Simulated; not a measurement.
Reactions of BClGeH$_{5}$NO, SMILES `NB(Cl)[O][GeH3]`.

Isolated molecules relaxed with PBE0-D4/def2-TZVP; ΔE leaves out vibrations. CCSD(T)/CBS is the MP2 limit (def2-TZVPP, def2-QZVPP) plus CCSD(T) − MP2 in def2-TZVPP, frozen cores. This one scheme is used for every species. DFT in def2-TZVPP. For Ge, Se outer-core shells are correlated without core-valence functions, which leaves a few kJ/mol of doubt a bond. Scalar relativity is left out up to krypton. Each species was taken in one conformer, which may not be the lowest.

```tsv
reaction	CCSD(T)/CBS(def2) (kcal/mol)
`NB(Cl)[O][GeH3]` + `OCB(O)O` → `NB(Cl)CO` + `OB(O)[O][GeH3]`	-2.5
`NB(Cl)[O][GeH3]` + `ClBCl` → `Cl[B](Cl)[GeH3]` + `NB(O)Cl`	?
`NB(Cl)[O][GeH3]` + `[SiH3][SiH2]S` → `[SiH3][SiH2][S][GeH3]` + `NB(O)Cl`	-8.5
`NB(Cl)[O][GeH3]` + `N=CCl` → `N=[C](Cl)[GeH3]` + `NB(O)Cl`	?
`NB(Cl)[O][GeH3]` + `C[SiH2]F` → `NB(F)Cl` + `C[SiH2][O][GeH3]`	3.6
`NB(Cl)[O][GeH3]` + `C[SeH]` → `C[Se][GeH3]` + `NB(O)Cl`	-9.5
```

Problem. Fill in the missing values. (Best estimate.)

Solution. The program gave: `NB(Cl)[O][GeH3]` + `ClBCl` → `Cl[B](Cl)[GeH3]` + `NB(O)Cl`: +5.5 kcal/mol; `NB(Cl)[O][GeH3]` + `N=CCl` → `N=[C](Cl)[GeH3]` + `NB(O)Cl`: +6.8 kcal/mol.

Largest T1 diagnostic: 0.013, for `N=[C](Cl)[GeH3]`.

Wall-clock times of runs on species here (4 to 12 atoms): PBE0-D4/def2-TZVPP single point (16 runs), 1.1 to 5.5 s each; PBE0-D4/def2-TZVP vibrational analysis (13 runs), 13 s to 2.5 min each. They ran on 2 to 4 threads of various AMD EPYC, Arm Neoverse and Intel Xeon processors (where recorded). Some hosts were shared, so the times are rough. The program was a development build.
